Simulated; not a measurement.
Reaction (atomization): `CC(I)CI` → 3 C• + 6 H• + 2 I•

Isolated molecules relaxed with PBE0-D4/def2-TZVP; ΔE leaves out vibrations. CCSD(T)/CBS adds triple-zeta CCSD(T) − MP2 to the extrapolated MP2 energy (def2 sets, frozen cores). This one scheme is used for every species, atoms too. DFT in def2-TZVPP. No spin–orbit coupling; open shells (•) take unrestricted orbitals. Spin–orbit coupling would lower the free atoms: a little for C; strongly for I. Elements past krypton have def2 core potentials. Bonds to I are less sure, by a few kJ/mol each and by 10 to 20 or more in all where they break to atoms, as the def2 sets lack core-valence functions. Each species was taken in one conformer, which may not be the lowest.

| level | ΔE (kJ/mol) |
| --- | --- |
| revPBE-D4 | 3860.4 |
| r2SCANh-D4 | 3849.0 |
| PBE-QIDH | 3861.9 |
| PBE | 3919.4 |

**Question.** What does CCSD(T)/CBS give? (Best estimate.)

**Answer.** Computed: +3880.2 kJ/mol. The listed levels differ from it by -19.8, -31.2, -18.3, 39.2 kJ/mol.

Largest T1 diagnostic among the species: 0.009.

From BLYP to BHLYP (50 % exact exchange), in def2-TZVPP and without D4, ΔE moves by −62.2 kJ/mol: exact exchange takes away binding that semilocal exchange gives to molecules. The D4 term adds +51.5 kJ/mol with B3LYP and +27.1 kJ/mol with PBE0; it sums over pairs of atoms, weighted by their polarisabilities, and B3LYP, whose exchange is more repulsive, gets the larger term.

B3LYP here is the variant with VWN-RPA as its local correlation; programs differ in this.

For atomizations the MP2-based limit and the directly extrapolated one differ by several kJ/mol either way, and by 10 to 25 for some Ge, Se and Sn compounds, so smaller differences from it don't rank the levels.

Wall-clock times of runs on species here (11 atoms): PBE0-D4/def2-TZVPP single point, 3.2 s; revPBE-D4/def2-TZVPP single point, 3.9 s; r2SCANh-D4/def2-TZVPP single point, 4.3 s; CCSD(T)/def2-TZVPP single point, 8 s; PBE0-D4/def2-TZVP relaxation, 16 s; PBE0-D4/def2-TZVP vibrational analysis, 2.3 min. They ran on one NVIDIA H100 GPU, with 2 threads of AMD EPYC 7R13. The hosts and some GPUs were shared with other jobs. The program was a development build.
